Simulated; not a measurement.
Species: BBrF, charge 0, doublet. BBrF (SMILES F[B]Br, doublet).
B3LYP-D3(BJ)/def2-TZVP minimum from the program:
```xyz
3

B     -0.8838     0.5363    -0.7152
F     -1.9875    -0.1459    -0.7869
Br     0.6373    -0.0391     0.3045
```
Charge 0, spin multiplicity 2.

Property: atomisation energy (electronic, to ground-state atoms), in kcal/mol. UHF or UKS for unpaired electrons; spin-orbit terms are left out. Cores are frozen in correlated methods (noble-gas shells, and filled d and f shells in the p block). No relativity. CBS(X,Y): correlation extrapolated as X^-3, Hartree-Fock from the larger set (Q,5: extrapolated as (X+1)exp(-9√X)). A bracket is a step between two methods taken in the basis named. Where a partner has so few electrons that a lower coupled-cluster level is exact, that level stands in. Spin-orbit terms, left out, reach several kcal/mol for Br and I, and more for heavier atoms.

CCSD(T)/CBS(cc-pVQZ,cc-pV5Z) + [CCSDT(Q) - CCSD(T)]/cc-pVDZ gives 233.2 kcal/mol.

**Question.** What does PBE/def2-TZVPD give here, and how do the other levels compare?

**Answer.** PBE gives 247.7 kcal/mol, 14.5 kcal/mol above it. Differences of the others: B3LYP/def2-TZVPD -0.7; PBE0/def2-TZVPD 5.7; CCSD(T)/CBS(cc-pVQZ,cc-pV5Z) -0.5 kcal/mol. Nearer than PBE: B3LYP/def2-TZVPD, PBE0/def2-TZVPD, CCSD(T)/CBS(cc-pVQZ,cc-pV5Z).
